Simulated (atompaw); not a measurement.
# Logarithmic derivatives: Sr (Z = 38), PAW (atompaw)

strontium, PAW, made with atompaw 4.2.0.5 (PBE, scalar-relativistic). Core [Ar] 3d10 4s2, reference 4p6 4d0 5s2 5p0. Waves: 5s (bound): rc 2.85 bohr; 5s channel at 1.85 Ry: rc 2.85 bohr; 4p (bound): rc 1.75 bohr; 5p (bound, empty): rc 2.85 bohr; 4d (bound, empty): rc 2.85 bohr; 4d channel at 2.05 Ry: rc 2.60 bohr. Local part: troulliermartins scheme with l = 3 at -0.5 Ry, radius 2.05 bohr. Core correction: smooth core density matched at 1.90 bohr. Augmentation charge: besselshape compensation charge, radius 2.30 bohr; PAW radius 2.85 bohr; waves and projectors: custom polynom vanderbiltortho.

The phase is arctan(r·u′/u) with u = r·R(r), unwrapped; energies in Ry, scanned from -4 to 5 Ry. A pole is an energy at which the radial function vanishes at the test radius. The pseudo phase is shifted by a multiple of π to meet the all-electron one at the reference energy, and phase errors are pseudo minus all-electron; the curves can meet again beyond the range given. Levels narrower than the energy grid can be missing from the lists of poles.

Question: For each channel, where are the poles, and over which energies does the pseudopotential scatter like the atom?

Answer:

```tsv
channel	radius (bohr)	reference energy (Ry)	poles, all-electron	poles, pseudo	unbroken range about the reference energy with phases within 0.05 rad	phase error 1 Ry above the reference energy (rad)
s	2.85	-0.26	-2.93, 2.87	-3.67, 2.85	-2.7 to 4.5	-0.002
p	2.85	-0.09	-1.49, 3.97	-1.49, 2.65	below 0.8	-0.069
d	2.85	-0.09	0.74	0.74	the whole range	-0.000
```

Note: ghost state, extra bound levels that the all-electron valence spectrum of the same l lacks: s at -51.2 eV. A true bound ghost makes a file unfit for plane-wave use.

Phases in the p channel:

```json
{"E (Ry)": "-4.00", "all-electron": "1.373", "pseudo": "1.371"}
{"E (Ry)": "-3.52", "all-electron": "1.353", "pseudo": "1.351"}
{"E (Ry)": "-3.04", "all-electron": "1.323", "pseudo": "1.322"}
{"E (Ry)": "-2.56", "all-electron": "1.268", "pseudo": "1.266"}
{"E (Ry)": "-2.08", "all-electron": "1.072", "pseudo": "1.069"}
{"E (Ry)": "-1.60", "all-electron": "-1.445", "pseudo": "-1.445"}
{"E (Ry)": "-1.12", "all-electron": "-1.728", "pseudo": "-1.728"}
{"E (Ry)": "-0.64", "all-electron": "-1.823", "pseudo": "-1.823"}
{"E (Ry)": "-0.16", "all-electron": "-1.922", "pseudo": "-1.922"}
{"E (Ry)": "0.32", "all-electron": "-2.090", "pseudo": "-2.092"}
{"E (Ry)": "0.80", "all-electron": "-2.506", "pseudo": "-2.545"}
{"E (Ry)": "1.28", "all-electron": "-3.550", "pseudo": "-3.739"}
{"E (Ry)": "1.76", "all-electron": "-4.231", "pseudo": "-4.375"}
{"E (Ry)": "2.24", "all-electron": "-4.466", "pseudo": "-4.598"}
{"E (Ry)": "2.72", "all-electron": "-4.577", "pseudo": "-4.730"}
{"E (Ry)": "3.20", "all-electron": "-4.643", "pseudo": "-4.868"}
{"E (Ry)": "3.68", "all-electron": "-4.689", "pseudo": "-5.152"}
{"E (Ry)": "4.16", "all-electron": "-4.726", "pseudo": "-6.443"}
{"E (Ry)": "4.64", "all-electron": "-4.760", "pseudo": "-7.405"}
```

Run time: the atompaw run behind this took 5.5 s of wall time on one thread (processor not recorded).
